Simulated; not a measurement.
The input (input.yaml):

```yaml
crystal:
  periodic: [false, false, false]
  atoms:
    - { symbol: B, position_ang: [0.010054, 0.233353, 0.120779] }
    - { symbol: O, position_ang: [0.012016, -0.100771, 1.612175] }
    - { symbol: H, position_ang: [-0.86881, -0.384255, 1.902246] }
    - { symbol: F, position_ang: [1.129928, -0.142991, -0.502213] }
    - { symbol: F, position_ang: [-1.173939, -0.03159, -0.464769] }
    - { symbol: H, position_ang: [0.084443, 1.598091, 0.368394] }
    - { symbol: H, position_ang: [0.018009, 1.108963, 1.288987] }
basis:
  gaussian: { orbitals: def2-mTZVP }
hamiltonian:
  xc: cam_b3lyp
  dispersion: d4
md:
  timestep: 0.5
  n_steps: 200
  ensemble: nve
  temperature: 100.0
  initial_velocities: maxwell_boltzmann
  seed: 9459
```

Launched with:

```bash
$ dft run input.yaml --threads 2 --pin off --max-ram 3072MiB --backend cpu --events-out ev --progress --plain --runs-dir out
```

Hardware: 2 threads of Arm Neoverse V1 (shared host).

Problem. Roughly how long does this run take, and how much memory?

Solution. 4.5 min, with a peak of 0.17 GiB, for 201 ionic steps.
